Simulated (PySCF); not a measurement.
# Field gradients at the hydrogen positions

Species: C4H5F3O2Si.
Z-matrix (Å and degrees, GFN2-xTB geometry), rows numbered from 1:
```
O 
C   1  1.2030
Si  2  1.9285  1  122.65
C   3  1.9442  2  106.41  1   152.79
C   4  1.4648  3  108.94  2    58.74
O   5  1.2020  4  127.24  3   -80.12
C   5  1.5578  4  112.99  3    97.06
F   7  1.3481  5  110.75  4   -55.62
F   7  1.3430  5  111.18  4    62.41
F   7  1.3281  5  113.16  4  -176.23
H   2  1.1101  1  119.52  3  -179.09
H   3  1.4605  2  110.61  1    38.26
H   3  1.4600  2  109.47  1   -87.71
H   4  1.0860  3  109.25  2  -178.79
H   4  1.0889  3  107.10  2   -59.67
```

Level: PBE0/pcSseg-1 (PySCF, non-relativistic); Q(2H) = 0.00286 b; rigid geometry, the same for H and D, with no vibrational averaging.

Question: Rank these positions by the coupling χzz of a deuteron there, largest first.
A. H11 (formyl hydrogen)
B. H15 (methylene hydrogen)
C. H12 (Si–H hydrogen)

Answer: B (210 kHz), A (175 kHz), C (109 kHz).

What are Vzz, η and χzz (234.96 MHz × Q × Vzz) at all hydrogens?

| atom | bonded to | bond length (Å) | Vzz (au) | η | χzz (kHz) |
| --- | --- | --- | --- | --- | --- |
| H11 | C2 | 1.110 | 0.2604 | 0.01 | 175 |
| H12 | Si3 | 1.461 | 0.1627 | 0.01 | 109 |
| H13 | Si3 | 1.460 | 0.1621 | 0.01 | 109 |
| H14 | C4 | 1.086 | 0.3135 | 0.07 | 211 |
| H15 | C4 | 1.089 | 0.3121 | 0.03 | 210 |

Average by the element that carries the hydrogen.

on C: 198 kHz over 3 positions, mean bond length 1.095 Å; on Si: 109 kHz over 2 positions, mean bond length 1.460 Å.

Isolated species at its GFN2-xTB geometry (one conformer only). GFN2-xTB bond lengths can be off by several hundredths of an ångström, more for odd bonds, and the gradients follow them. The small basis limits the accuracy of the gradients.

The PBE0/pcSseg-1 NMR shielding run behind this (15 atoms in its input) took 66 s (wall time) on one thread of Arm Neoverse N1, with a peak memory of 0.89 GiB. The host was shared, so the time is rough.
